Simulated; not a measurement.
`[Cu][I]` + `FC(F)(F)Cc1ccccc1` → `[Cu][c]1ccccc1` + `FC(F)(F)CI`  (formal exchange of groups at a Cu–I bond)

Computed with an electronic-structure code on PBE0-D4/def2-TZVP structures; ΔE is electronic, products minus reactants. CCSD(T)/CBS is the MP2 limit (def2-TZVPP, def2-QZVPP) plus CCSD(T) − MP2 in def2-TZVPP, frozen cores. Functionals use def2-TZVPP. def2 core potentials past Kr. For I outer-core shells are correlated without core-valence functions, which leaves a few kJ/mol of doubt a bond. Scalar relativity is left out up to krypton. Each species was taken in one conformer, which may not be the lowest.

`[Cu][I]`:

```xyz
2

Cu   -0.535    0.339    1.005
I     0.535   -0.339   -1.005
```

`FC(F)(F)Cc1ccccc1`:

Z-matrix (Å, degrees):
```
C
F 1 1.338
F 1 1.342 2 107.1
F 1 1.338 2 107.3 3 114.8
C 1 1.511 2 112.2 3 -121.6
C 5 1.500 1 113.3 2 -60.4
H 5 1.092 1 106.5 2 62.2
H 5 1.092 1 106.5 2 177.0
C 6 1.390 5 120.5 1 89.6
C 6 1.390 5 120.5 1 -89.6
C 9 1.386 6 120.6 5 -179.1
H 9 1.085 6 119.6 5 0.7
C 10 1.386 6 120.6 5 179.1
H 10 1.085 6 119.5 5 -0.7
C 11 1.387 9 120.1 6 -0.0
H 11 1.084 9 119.8 6 -179.9
H 13 1.084 10 119.8 6 179.9
H 15 1.084 11 120.1 9 -179.9
```

`[Cu][c]1ccccc1`:

Cartesian coordinates in Å:
```
Cu -1.209 -2.499 -1.654
C -0.504 -1.041 -0.689
C 0.544 -0.277 -1.206
C 1.064 0.798 -0.495
C 0.546 1.129 0.747
C -0.494 0.380 1.275
C -1.014 -0.694 0.563
H 0.970 -0.512 -2.175
H 1.879 1.377 -0.917
H 0.952 1.968 1.303
H -0.907 0.631 2.247
H -1.828 -1.261 1.002
```

`FC(F)(F)CI`:

Z-matrix (Å, degrees):
```
C
F 1 1.333
F 1 1.343 2 107.3
F 1 1.333 2 107.9 3 115.4
C 1 1.507 2 112.5 3 -119.8
I 5 2.123 1 113.2 2 -61.1
H 5 1.087 1 109.0 2 58.6
H 5 1.087 1 109.0 2 179.1
```

CCSD(T)/CBS gives +228.5 kJ/mol.

(1) Another level gave +213.7 kJ/mol. Which?
A. r2SCAN0-D4/def2-TZVPP
B. PBE-D4/def2-TZVPP
C. B2PLYP/def2-TZVPP
D. BLYP-D4/def2-TZVPP

Largest T1 diagnostic among the species: 0.026, so the coupled-cluster value is less sure than usual.

## Answers

(1) C. B2PLYP 213.7, r2SCAN0-D4 239.5, BLYP-D4 182.1, PBE-D4 191.1 kJ/mol.

In def2-TZVPP, CCSD(T) changes the Hartree–Fock value by −85.3 kJ/mol (the triples alone add −15.8 kJ/mol) and MP2 changes it by −93.2 kJ/mol. From BLYP to BHLYP (50 % exact exchange), in def2-TZVPP and without D4, ΔE moves by +70.6 kJ/mol.

CCSD(T)/CBS has its own doubt, a few kJ/mol and more with outer-core shells, so smaller differences from it don't rank the levels.

Wall times of runs on species here (2 to 18 atoms): PBE-D4/def2-TZVPP single point (4 runs), 1.1 to 11 s each on 2 to 4 threads, plus one NVIDIA H100 GPU for 2 of the runs; PBE0-D4/def2-TZVPP single point (4 runs), 1.3 to 11 s each on 2 to 4 threads, plus one NVIDIA H100 GPU for 2 of the runs; PBE0-D4/def2-TZVP relaxation (4 runs), 7 to 50 s each on 2 to 4 threads, plus one NVIDIA H100 GPU for 2 of the runs; CCSD(T)/def2-TZVPP single point (2 runs), 54 s to 4.8 min each on 4 threads, plus one NVIDIA H100 GPU for one of the runs. They ran on AMD EPYC 7R13 or Arm Neoverse V2. The hosts and some GPUs were shared, so the times are rough. The program was a development build.
